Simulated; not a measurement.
Input (CCSD(T)/aug-cc-pVDZ):

Input:
```yaml
crystal:
  periodic: [false, false, false]
  atoms:
    - {symbol: B, position_ang: [-0.00000000, -0.00000000, -0.73477070]}
    - {symbol: N, position_ang: [0.00000000, 0.00000000, 0.57007214]}
    - {symbol: H, position_ang: [-0.00000000, -0.00000000, -1.90320192]}
    - {symbol: H, position_ang: [0.00000000, 0.00000000, 1.58655045]}
basis:
  gaussian:
    orbitals: aug-cc-pVDZ
total_charge: 1
magnetization: {spin_polarized: true, initial_magnetization: 1}
correlation: {method: ccsd_t, electrons: outside_noble_gas}
output: {forces: true}
```

Output:

```
Functional definition: HF
integrals: 0.06 GiB planned
626 factors; integrals over basis functions are off by at most 1.1e-3 eV
mean field: 0.11 GiB planned
mean field evaluation 1: about -2172.4074 eV, gradient 2.7e1 eV
mean field evaluation 2: about -2172.4079 eV, gradient 2.7e1 eV
mean field evaluation 4: about -2175.7928 eV, gradient 1.6e0 eV
mean field evaluation 8: about -2175.8202 eV, gradient 7.5e-3 eV
mean field evaluation 16: about -2175.8170 eV, gradient 2.5e-1 eV
mean field evaluation 32: about -2175.7964 eV, gradient 6.6e-1 eV
mean field -2175.82016750 eV, -79.9599163317 hartree, gradient 7.0e-6 eV, S^2 0.763077; 2 other end points of the search recorded, 0 dependent functions left out
2 core orbitals not correlated
reference -2175.82016750 eV, -79.9599163317 hartree; 5, 4 occupied and 57, 58 virtual orbitals, 626 factors
densities: 0.32 GiB planned
second order -5.24842100 eV of doubles, -0.00000000 eV of singles
coupled cluster: 0.23 GiB planned
cycle   1  -5.72081983 eV  change   -4.7e-1 eV  update   6.0e-2
cycle   2  -5.91695450 eV  change   -2.0e-1 eV  update   2.1e-2
cycle   3  -5.96169708 eV  change   -4.5e-2 eV  update   1.1e-2
cycle   4  -5.95995689 eV  change    1.7e-3 eV  update   4.2e-3
cycle   5  -5.96097362 eV  change   -1.0e-3 eV  update   1.7e-3
cycle   6  -5.96159757 eV  change   -6.2e-4 eV  update   7.4e-4
cycle   7  -5.96173654 eV  change   -1.4e-4 eV  update   2.7e-4
cycle   8  -5.96181000 eV  change   -7.3e-5 eV  update   7.7e-5
cycle   9  -5.96181241 eV  change   -2.4e-6 eV  update   2.8e-5
cycle  10  -5.96181706 eV  change   -4.7e-6 eV  update   1.2e-5
cycle  11  -5.96181899 eV  change   -1.9e-6 eV  update   4.9e-6
cycle  12  -5.96181678 eV  change    2.2e-6 eV  update   1.6e-6
perturbative correction -0.16923423 eV, -0.0062192433 hartree
the calculation of the forces begins
Total energy: -2181.95121850 eV, -80.1852283004 hartree
Atom 0 at    -0.000000    -0.000000    -0.734771 Å, force    -0.000000     0.000000    -0.792853 eV/Å
Atom 1 at     0.000000     0.000000     0.570072 Å, force     0.000000     0.000000     0.826246 eV/Å
Atom 2 at    -0.000000    -0.000000    -1.903202 Å, force    -0.000000    -0.000000    -0.370848 eV/Å
Atom 3 at     0.000000     0.000000     1.586550 Å, force    -0.000000    -0.000000     0.337455 eV/Å
Dipole moment:    -0.000000    -0.000000    -0.042736 e Å
```
